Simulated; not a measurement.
Results of a calculation; reference values are marked as such.
Initial-state core-level shifts of the astatine ion At+ when its valence configuration changes from [Hg] 6p4. Code: a radial shooting solver on a logarithmic mesh with Libxc functionals. Model: Dirac Kohn-Sham, PBE, spin-unpolarised, spherical densities, point nucleus; open shells fill j = l - 1/2 first. Shifts are changes of the shell-averaged eigenvalues in eV (positive: less bound).

[Xe] 4f14 5d9 6s2 6p5: 1s -6.991; 3d -7.192; 4s -6.987; 5s -6.332
[Xe] 4f13 5d10 6s2 6p5: 1s -22.936; 3d -27.039; 4s -23.425; 5s -11.515
[Xe] 4f14 5d10 6s1 6p5: 1s -2.083; 3d -2.018; 4s -2.021; 5s -1.984
[Xe] 4f13 5d10 6s1 6p6: 1s -24.966; 3d -29.003; 4s -25.390; 5s -13.434
[Xe] 4f12 5d10 6s2 6p6: 1s -46.593; 3d -54.959; 4s -47.335; 5s -23.115
[Xe] 4f12.5 5d9.5 6s2 6p6: 1s -38.313; 3d -44.635; 4s -38.931; 5s -20.513
[Xe] 4f14 5d9 6s1 6p6: 1s -9.009; 3d -9.145; 4s -8.940; 5s -8.237

Run times: 8 timed runs behind this took 0.18 to 0.21 s of wall time each (median 0.19 s), on one thread (processor not recorded).
